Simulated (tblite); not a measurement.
Compound: C5H11GaO2.
Atom-mapped SMILES: `[O:1]=[CH:2][C@@H:3]1[CH2:4][CH2:5][CH2:6][O+:7]1[GaH3-:8]` (hydrogens: H9 on C2; H10 on C3; H11, H12 on C4; H13, H14 on C5; H15, H16 on C6; H17, H18, H19 on Ga8)
Bond orders are those of one Lewis drawing.

Computed with GFN2-xTB (tblite), gas phase: L-BFGS steps from a force-field or distance-geometry start until the largest atomic force falls under 0.01 eV/Å.

Step 105: E = -697.7053 eV
```
atom  x, y, z in Å  |  force x, y, z in eV/Å
O1      0.3257    2.0669    0.7422    0.028   0.033   0.044
C2     -0.5461    1.8310   -0.0483   -0.030  -0.029  -0.046
C3     -0.4944    0.5854   -0.9112   -0.036  -0.014  -0.008
C4     -1.6542   -0.3902   -0.6419    0.014  -0.024   0.004
C5     -1.0364   -1.3091    0.4080   -0.025  -0.032   0.010
C6      0.3828   -1.4212   -0.1294   -0.047  -0.004   0.057
O7      0.7008   -0.1053   -0.5793   -0.035   0.015  -0.036
Ga8     2.1733    0.7804    0.7988   -0.003   0.031   0.092
H9     -1.4076    2.5049   -0.1854   -0.002  -0.062  -0.052
H10    -0.4567    0.8977   -1.9635    0.007   0.043  -0.020
H11    -1.8646   -0.9647   -1.5450   -0.063   0.045  -0.025
H12    -2.5682    0.1012   -0.3146    0.067   0.063   0.015
H13    -1.5354   -2.2721    0.4728   -0.011  -0.016   0.034
H14    -1.0382   -0.8253    1.3879    0.043  -0.045  -0.021
H15     0.4231   -2.1129   -0.9819    0.041   0.019   0.018
H16     1.1317   -1.7005    0.6155   -0.021  -0.052   0.008
H17     1.6817    0.6405    2.2719    0.008  -0.069  -0.052
H18     3.0915   -0.4191    0.3613    0.020  -0.006   0.011
H19     2.6816    2.1217    0.2347    0.044   0.105  -0.033
```

Step 106: E = -697.7084 eV
```
atom  x, y, z in Å  |  force x, y, z in eV/Å
O1      0.3210    2.0778    0.7331    0.035   0.015   0.000
C2     -0.5410    1.8379   -0.0675   -0.078  -0.036   0.017
C3     -0.4920    0.5816   -0.9137   -0.054   0.004  -0.015
C4     -1.6554   -0.3891   -0.6287    0.030   0.000   0.005
C5     -1.0296   -1.3138    0.4116    0.011  -0.012  -0.011
C6      0.3848   -1.4246   -0.1394   -0.049   0.022   0.032
O7      0.7028   -0.1052   -0.5759   -0.044   0.055  -0.033
Ga8     2.1673    0.7830    0.8108   -0.002   0.045   0.068
H9     -1.4031    2.5102   -0.2150    0.026  -0.061  -0.062
H10    -0.4596    0.8796   -1.9705    0.010   0.038  -0.022
H11    -1.8824   -0.9601   -1.5301   -0.064   0.049  -0.016
H12    -2.5611    0.1088   -0.2866    0.077   0.052   0.004
H13    -1.5271   -2.2774    0.4750   -0.021  -0.006   0.052
H14    -1.0174   -0.8311    1.3923    0.024  -0.069  -0.022
H15     0.4147   -2.0996   -1.0053    0.047  -0.027   0.046
H16     1.1401   -1.7104    0.5958   -0.017  -0.083   0.003
H17     1.6592    0.6353    2.2772    0.010  -0.064  -0.049
H18     3.0783   -0.4219    0.3690    0.031   0.010   0.020
H19     2.6910    2.1282    0.2604    0.027   0.067  -0.017
```

**Question.** Estimate the geometry and energy of step 107. (The exact step hangs on the optimiser's Hessian estimate; all steps are aligned on step 106, rigid shifts and turns removed.)

**Answer.** E = -697.7114 eV, largest force 0.121 eV/Å
```
atom  x, y, z in Å  |  force x, y, z in eV/Å
O1      0.3170    2.0850    0.7281    0.006  -0.019  -0.079
C2     -0.5364    1.8407   -0.0814   -0.072  -0.031   0.092
C3     -0.4901    0.5781   -0.9168   -0.042   0.012  -0.012
C4     -1.6560   -0.3876   -0.6182    0.022   0.020  -0.020
C5     -1.0248   -1.3180    0.4133    0.008   0.002  -0.028
C6      0.3851   -1.4271   -0.1456   -0.017   0.038  -0.019
O7      0.7038   -0.1064   -0.5758   -0.028   0.073  -0.016
Ga8     2.1671    0.7882    0.8212   -0.021   0.026   0.024
H9     -1.3990    2.5089   -0.2394    0.021  -0.026  -0.060
H10    -0.4613    0.8671   -1.9763    0.007   0.032  -0.022
H11    -1.9002   -0.9543   -1.5186   -0.055   0.057   0.002
H12    -2.5520    0.1189   -0.2636    0.065   0.039   0.003
H13    -1.5223   -2.2817    0.4753   -0.025   0.000   0.061
H14    -1.0014   -0.8383    1.3940    0.001  -0.064   0.015
H15     0.4083   -2.0913   -1.0192    0.056  -0.070   0.048
H16     1.1444   -1.7161    0.5826    0.002  -0.107   0.016
H17     1.6408    0.6290    2.2779    0.012  -0.059  -0.025
H18     3.0709   -0.4225    0.3749    0.039   0.032   0.028
H19     2.6964    2.1368    0.2800    0.023   0.045  -0.006
```

The energy changes by -0.0030 eV. The first-order estimate −F·Δx gives -0.0042 eV and the mean of the old and new forces, exact on a quadratic surface, -0.0030 eV. The step makes an angle of 78° with the force vector and moves no atom by more than 0.027 Å.

What follows is the cost of the whole relaxation. Time: 2.1 s of wall time. Hardware: one thread, Arm Neoverse N1 (aarch64), shared host with 64 logical CPUs at a one-minute load of 59.
